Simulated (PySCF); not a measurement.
**Eu(CN)2 at several levels of theory**

Computed with PySCF 2.14.0 (density fitting, no spin-orbit coupling) at the geometry relaxed with PBE0:

```xyz
5
Eu(CN)2 (singlet in the valence; each metal's 4f electrons, 7 of them, lie in its core potential, out of spins and levels)
Eu    0.0000    0.0000   -0.1795
C     2.3257    0.0000    0.8052
N     3.4645    0.0000    1.0644
C    -2.3257    0.0000    0.8052
N    -3.4645    0.0000    1.0644
```

```json
{"level": "PBE0", "basis": "Eu lcecp-0-SVP with ECP53, C def2-SVP, N def2-SVP", "state": "singlet", "HOMO (eV)": "–", "gap (eV)": "–", "charge on Eu1 (e)": "1.04", "population of f-type functions on Eu1 (polarisation alone where 4f lies in the core)": "0.02", "dipole about the centre of mass (D)": "7.26", "largest force component (eV/Å)": "0.00"}
{"level": "r2SCAN", "basis": "the same", "state": "singlet", "HOMO (eV)": "–", "gap (eV)": "–", "charge on Eu1 (e)": "1.02", "population of f-type functions on Eu1 (polarisation alone where 4f lies in the core)": "0.01", "dipole about the centre of mass (D)": "7.24", "largest force component (eV/Å)": "0.56"}
{"level": "PBE0", "basis": "Eu lcecp-0-TZVP with ECP53, C def2-TZVP, N def2-TZVP", "state": "singlet", "HOMO (eV)": "–", "gap (eV)": "–", "charge on Eu1 (e)": "1.38", "population of f-type functions on Eu1 (polarisation alone where 4f lies in the core)": "0.02", "dipole about the centre of mass (D)": "7.36", "largest force component (eV/Å)": "0.87"}
```

In the lcecp rows the 4f levels are missing from HOMO and gap, and the state counts the valence alone.

Charges are Mulliken's, which hang on the basis. The relaxation used the grid (50, 194), these runs (75, 302) or, all-electron (x2c bases, spin-free X2C Hamiltonian), (99, 590).

Q: What does PBE with Eu lcecp-0-SVP with ECP53, C def2-SVP, N def2-SVP give here?

A: state singlet, charge on Eu1 (e) 0.89, population of f-type functions on Eu1 (polarisation alone where 4f lies in the core) 0.01, dipole about the centre of mass (D) 6.93, largest force component (eV/Å) 1.52. Time: 3.5 s on 2 threads of Arm Neoverse V1, with other jobs on the host, from an already converged density.

An lcecp potential fixes the number of 4f electrons, so in runs with it no electron can move into or out of that shell.
